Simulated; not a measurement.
Reactions of CH8BNSi, SMILES `BN[SiH2]C`.

Gas-phase electronic energies from the program, PBE0-D4/def2-TZVP geometries. CBS: MP2 limit from def2 TZ/QZ plus the TZ coupled-cluster correction, frozen cores. This one scheme is used for every species. Functionals use def2-TZVPP. B3LYP here is the variant with VWN-RPA as its local correlation; programs differ in this. Elements past krypton have def2 core potentials. For Ge, Se, Sn outer-core shells are correlated without core-valence functions, which leaves a few kJ/mol of doubt a bond. Scalar relativity is left out up to krypton. Each species was taken in one conformer, which may not be the lowest. Close contacts that the SMILES don't draw, and that count in the energies: H···Si 1.62 Å in `C[SiH2]C1[SiH2][SiH2]1`.

```tsv
reaction	B2PLYP (kJ/mol)	ωB97M-V (kJ/mol)	B3LYP-D4 (kJ/mol)	CCSD(T)/CBS(def2) (kJ/mol)
`BN[SiH2]C` + `OB(S)S` → `COB(S)S` + `BN[SiH3]`	92	95	89	95
`BN[SiH2]C` + `B[SeH]` → `B[Se][SiH2]C` + `BN`	-15	-17	-17	-19
`BN[SiH2]C` + `C[NH][AlH2]` → `C[SiH2][N](C)[AlH2]` + `BN`	-7	-11	-11	-10
`BN[SiH2]C` + `C[NH][SnH2][F]` → `BN[SiH2]NC` + `[CH3][SnH2][F]`	-46	-48	-47	-46
`BN[SiH2]C` + `OCNBCl` → `BN[SiH2]CO` + `CNBCl`	46	47	44	47
`BN[SiH2]C` + `C[B]1[O][AlH]1` → `C[SiH2][B]1[O][AlH]1` + `BNC`	139	143	134	138
`BN[SiH2]C` + `BC[SiH2]CF` → `BN[SiH2]F` + `BC[SiH2]CC`	-204	-202	-199	-211
`BN[SiH2]C` + `[GeH3][CH]1[SiH2][SiH2]1` → `C[SiH2]C1[SiH2][SiH2]1` + `B[NH][GeH3]`	72	59	64	71
`BN[SiH2]C` + `PS` → `C[SiH2]SP` + `BN`	-18	-21	-21	-21
`BN[SiH2]C` + `BC#C` → `C#CB[SiH2]C` + `BN`	59	59	55	59
```

Largest T1 diagnostic: 0.016, for `C[SiH2][B]1[O][AlH]1`.

Wall-clock times of runs on species here (5 to 16 atoms): PBE0-D4/def2-TZVPP single point (28 runs), 0.65 to 5 s each on 2 to 4 threads, plus one NVIDIA H100 GPU for one of the runs; PBE0-D4/def2-TZVP vibrational analysis (15 runs), 9 s to 3.8 min each on 2 to 4 threads. They ran on various AMD EPYC, Arm Neoverse and Intel Xeon processors (where recorded). Some hosts and some GPUs were shared with other jobs. The program was a development build.
